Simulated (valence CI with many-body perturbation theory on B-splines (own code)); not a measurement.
## E1 line list for Rf XCVIII

Method: valence CI with perturbative core correlation (CI+MBPT): five valence electrons over a frozen Dirac-Fock core [He], radial functions for each j: 11 s, 11 p, 10 d, 8 f, 5 g, 2 h, with the one-electron correlation potential Σ1, the two-electron term Σ2, the three-electron term Σ3, Breit, model QED; selected CI, second order for the rest, scaled by the run's own slope (own B-spline code, finite nucleus).

The last digits are not significant, and no measured levels were compared; by estimate large intervals hold to a few tenths of a per cent, small ones and those within an open d or f shell to about a per cent. Among the levels kept, up to 6800 cm⁻¹ of a level comes from second order outside the variational space, and about a tenth of that is noise between levels of different J, which matters for small intervals.

Lines 201 to 250 of 600 in falling wavelength, among levels below 255460 × 10³ cm⁻¹, chosen from the strongest by gf and those to the six lowest levels. Wavelengths and rates use the calculated energies. Electric multipoles are in the length gauge, E1 and E2 with the static RPA response of the core. Weak lines are less certain than strong ones. Lines between different terms over intervals too small for the method are left out, as are lines whose strength nearly cancels.

Levels are named by their leading jj configuration (3d3/2^4 stands for four electrons in 3d with j = 3/2), which in mixed levels can hold well under half, so a name can repeat and another be missing. Letters in brackets count levels of one name in rising energy.

| λ vac (nm) | Upper | Lower | A (s⁻¹) | log gf | Branch % |
| --- | --- | --- | --- | --- | --- |
| 0.5435 | (2s^2 2p1/2 2p3/2 3d5/2) J=3/2 [a] | (2s 2p1/2^2 2p3/2 3s) J=3/2 [b] | 5.03e+11 | -2.05 | 0.0 |
| 0.5400 | (2s^2 2p1/2 2p3/2 3d3/2) J=1/2 [b] | (2s^2 2p1/2 2p3/2 3p1/2) J=3/2 [b] | 2.64e+13 | -0.64 | 0.3 |
| 0.5389 | (2s^2 2p1/2 2p3/2 3d5/2) J=5/2 [b] | (2s 2p1/2^2 2p3/2 3s) J=3/2 [b] | 4.31e+12 | -0.95 | 0.0 |
| 0.5384 | (2s^2 2p1/2 2p3/2 3d5/2) J=3/2 [a] | (2s 2p1/2^2 2p3/2 3s) J=1/2 | 3.83e+11 | -2.18 | 0.0 |
| 0.5338 | (2s 2p1/2^2 2p3/2 3d3/2) J=5/2 [a] | (2s 2p1/2^2 2p3/2 3p1/2) J=3/2 [a] | 1.88e+13 | -0.32 | 2.4 |
| 0.5327 | (2s^2 2p1/2 2p3/2 3d5/2) J=3/2 [b] | (2s 2p1/2^2 2p3/2 3s) J=3/2 [b] | 3.91e+11 | -2.18 | 0.0 |
| 0.5326 | (2s 2p1/2^2 2p3/2 3d3/2) J=5/2 [a] | (2s 2p1/2^2 2p3/2 3p1/2) J=5/2 | 2.15e+13 | -0.26 | 2.8 |
| 0.5324 | (2s 2p1/2^2 2p3/2 3d3/2) J=3/2 [b] | (2s 2p1/2^2 2p3/2 3p1/2) J=1/2 | 2.22e+13 | -0.42 | 1.4 |
| 0.5322 | (2s 2p1/2^2 2p3/2 3d3/2) J=3/2 [b] | (2s 2p1/2^2 2p3/2 3p1/2) J=3/2 [b] | 1.76e+13 | -0.52 | 1.1 |
| 0.5320 | (2s^2 2p1/2^2 3d3/2) J=3/2 | (2s^2 2p1/2^2 3p1/2) J=1/2 | 4.04e+13 | -0.16 | 3.7 |
| 0.5316 | (2s 2p1/2^2 2p3/2 3p3/2) J=3/2 [a] | (2s 2p1/2^2 2p3/2 3s) J=3/2 [a] | 4.31e+13 | -0.14 | 4.8 |
| 0.5314 | (2s^2 2p1/2 2p3/2 3d3/2) J=5/2 [a] | (2s^2 2p1/2 2p3/2 3p1/2) J=5/2 | 1.01e+13 | -0.59 | 1.3 |
| 0.5314 | (2s 2p1/2^2 2p3/2 3d3/2) J=5/2 [b] | (2s 2p1/2^2 2p3/2 3p1/2) J=3/2 [b] | 4.09e+13 | 0.02 | 4.1 |
| 0.5312 | (2s 2p1/2^2 2p3/2 3d3/2) J=3/2 [a] | (2s 2p1/2^2 2p3/2 3p1/2) J=3/2 [a] | 3.25e+13 | -0.26 | 2.2 |
| 0.5305 | (2s 2p1/2^2 2p3/2 3d3/2) J=7/2 | (2s 2p1/2^2 2p3/2 3p1/2) J=5/2 | 4.06e+13 | 0.14 | 10.3 |
| 0.5301 | (2s 2p1/2^2 2p3/2 3d3/2) J=3/2 [a] | (2s 2p1/2^2 2p3/2 3p1/2) J=5/2 | 8.45e+12 | -0.85 | 0.6 |
| 0.5297 | (2s^2 2p1/2 2p3/2 3d3/2) J=5/2 [a] | (2s^2 2p1/2 2p3/2 3p1/2) J=3/2 [a] | 3.05e+13 | -0.11 | 4.0 |
| 0.5295 | (2s^2 2p1/2 2p3/2 3p3/2) J=1/2 [a] | (2s^2 2p1/2 2p3/2 3s) J=3/2 [b] | 1.39e+13 | -0.93 | 18.1 |
| 0.5290 | (2s^2 2p1/2 2p3/2 3d3/2) J=3/2 [a] | (2s^2 2p1/2 2p3/2 3p1/2) J=3/2 [a] | 1.48e+13 | -0.61 | 0.6 |
| 0.5287 | (2s^2 2p1/2 2p3/2 3p3/2) J=3/2 [a] | (2s^2 2p1/2 2p3/2 3s) J=3/2 [b] | 3.32e+13 | -0.25 | 42.0 |
| 0.5283 | (2s 2p1/2^2 2p3/2 3p3/2) J=5/2 [b] | (2s 2p1/2^2 2p3/2 3s) J=3/2 [b] | 4.80e+13 | 0.08 | 2.8 |
| 0.5283 | (2s 2p1/2^2 2p3/2 3d3/2) J=1/2 [a] | (2s 2p1/2^2 2p3/2 3p1/2) J=3/2 [a] | 4.18e+13 | -0.46 | 5.6 |
| 0.5282 | (2s^2 2p1/2 2p3/2 3d3/2) J=3/2 [a] | (2s^2 2p1/2 2p3/2 3p1/2) J=1/2 | 2.28e+13 | -0.42 | 0.9 |
| 0.5281 | (2s^2 2p1/2 2p3/2 3d3/2) J=7/2 | (2s^2 2p1/2 2p3/2 3p1/2) J=5/2 | 4.11e+13 | 0.14 | 12.3 |
| 0.5278 | (2s^2 2p1/2 2p3/2 3d5/2) J=3/2 [b] | (2s 2p1/2^2 2p3/2 3s) J=1/2 | 4.07e+11 | -2.17 | 0.0 |
| 0.5278 | (2s 2p1/2^2 2p3/2 3d3/2) J=1/2 [b] | (2s 2p1/2^2 2p3/2 3p1/2) J=1/2 | 3.64e+13 | -0.52 | 2.2 |
| 0.5276 | (2s 2p1/2^2 2p3/2 3d3/2) J=1/2 [b] | (2s 2p1/2^2 2p3/2 3p1/2) J=3/2 [b] | 4.66e+12 | -1.41 | 0.3 |
| 0.5276 | (2s^2 2p1/2 2p3/2 3d5/2) J=1/2 | (2s 2p1/2^2 2p3/2 3s) J=1/2 | 3.91e+12 | -1.49 | 0.1 |
| 0.5275 | (2s^2 2p1/2 2p3/2 3p3/2) J=5/2 [a] | (2s^2 2p1/2 2p3/2 3s) J=5/2 | 2.36e+12 | -1.23 | 3.2 |
| 0.5270 | (2s^2 2p1/2 2p3/2 3p3/2) J=1/2 [a] | (2s^2 2p1/2 2p3/2 3s) J=1/2 | 3.59e+13 | -0.52 | 46.7 |
| 0.5262 | (2s^2 2p1/2 2p3/2 3p3/2) J=3/2 [a] | (2s^2 2p1/2 2p3/2 3s) J=1/2 | 1.25e+13 | -0.68 | 15.8 |
| 0.5258 | (2s^2 2p1/2 2p3/2 3d3/2) J=1/2 [a] | (2s^2 2p1/2 2p3/2 3p1/2) J=3/2 [a] | 3.24e+12 | -1.57 | 0.2 |
| 0.5257 | (2s^2 2p1/2 2p3/2 3p3/2) J=3/2 [a] | (2s^2 2p1/2 2p3/2 3s) J=5/2 | 7.31e+12 | -0.92 | 9.2 |
| 0.5254 | (2s^2 2p1/2 2p3/2 3p3/2) J=7/2 | (2s^2 2p1/2 2p3/2 3s) J=5/2 | 5.85e+13 | 0.29 | 73.9 |
| 0.5253 | (2s 2p1/2^2 2p3/2 3p3/2) J=5/2 [a] | (2s 2p1/2^2 2p3/2 3s) J=3/2 [a] | 2.38e+13 | -0.23 | 2.4 |
| 0.5250 | (2s^2 2p1/2 2p3/2 3d3/2) J=1/2 [a] | (2s^2 2p1/2 2p3/2 3p1/2) J=1/2 | 3.72e+13 | -0.51 | 2.2 |
| 0.5249 | (2s 2p1/2^2 2p3/2 3p3/2) J=7/2 | (2s 2p1/2^2 2p3/2 3s) J=5/2 | 5.68e+13 | 0.27 | 79.8 |
| 0.5244 | (2s^2 2p1/2 2p3/2 3p3/2) J=5/2 [a] | (2s^2 2p1/2 2p3/2 3s) J=3/2 [a] | 5.70e+13 | 0.15 | 76.2 |
| 0.5237 | (2s^2 2p1/2 2p3/2 3d3/2) J=5/2 [b] | (2s^2 2p1/2 2p3/2 3p1/2) J=5/2 | 1.22e+13 | -0.52 | 0.1 |
| 0.5234 | (2s^2 2p1/2 2p3/2 3p3/2) J=1/2 [a] | (2s^2 2p1/2 2p3/2 3s) J=3/2 [a] | 8.35e+12 | -1.16 | 10.9 |
| 0.5227 | (2s 2p1/2^2 2p3/2 3p3/2) J=1/2 [a] | (2s 2p1/2^2 2p3/2 3s) J=3/2 [a] | 4.76e+13 | -0.41 | 3.3 |
| 0.5227 | (2s^2 2p1/2 2p3/2 3p3/2) J=3/2 [a] | (2s^2 2p1/2 2p3/2 3s) J=3/2 [a] | 4.76e+12 | -1.11 | 6.0 |
| 0.5224 | (2s^2 2p1/2 2p3/2 3d3/2) J=3/2 [b] | (2s^2 2p1/2 2p3/2 3p1/2) J=5/2 | 8.79e+12 | -0.84 | 0.1 |
| 0.5220 | (2s^2 2p1/2 2p3/2 3d3/2) J=5/2 [b] | (2s^2 2p1/2 2p3/2 3p1/2) J=3/2 [a] | 3.82e+12 | -1.03 | 0.0 |
| 0.5218 | (2s 2p1/2^2 2p3/2 3p3/2) J=3/2 [b] | (2s 2p1/2^2 2p3/2 3s) J=3/2 [b] | 2.60e+13 | -0.37 | 2.2 |
| 0.5208 | (2s^2 2p1/2 2p3/2 3d3/2) J=3/2 [b] | (2s^2 2p1/2 2p3/2 3p1/2) J=3/2 [a] | 8.28e+12 | -0.87 | 0.1 |
| 0.5208 | (2s^2 2p1/2^2 3p3/2) J=3/2 | (2s^2 2p1/2^2 3s) J=1/2 | 6.05e+13 | -0.01 | 83.7 |
| 0.5202 | (2s 2p1/2^2 2p3/2 3p3/2) J=3/2 [a] | (2s 2p1/2^2 2p3/2 3s) J=5/2 | 1.19e+13 | -0.71 | 1.3 |
| 0.5196 | (2s 2p1/2^2 2p3/2 3p3/2) J=1/2 [b] | (2s 2p1/2^2 2p3/2 3s) J=3/2 [b] | 2.95e+12 | -1.62 | 0.3 |
| 0.5188 | (2s^2 2p1/2 2p3/2 3p3/2) J=3/2 [b] | (2s^2 2p1/2 2p3/2 3s) J=3/2 [b] | 1.29e+13 | -0.68 | 17.7 |

(1) How does gf follow from A for the line at 0.5338 nm?

Answers

(1) gf = 1.4992 × (2J+1)_upper × A / σ², with σ = 18734246 cm⁻¹ and 2J+1 = 6: gf = 0.481.

The run behind this took 76 s of wall time on one thread of Intel Xeon 6975P-C (Granite Rapids). The host was shared with other jobs, which can slow a run.
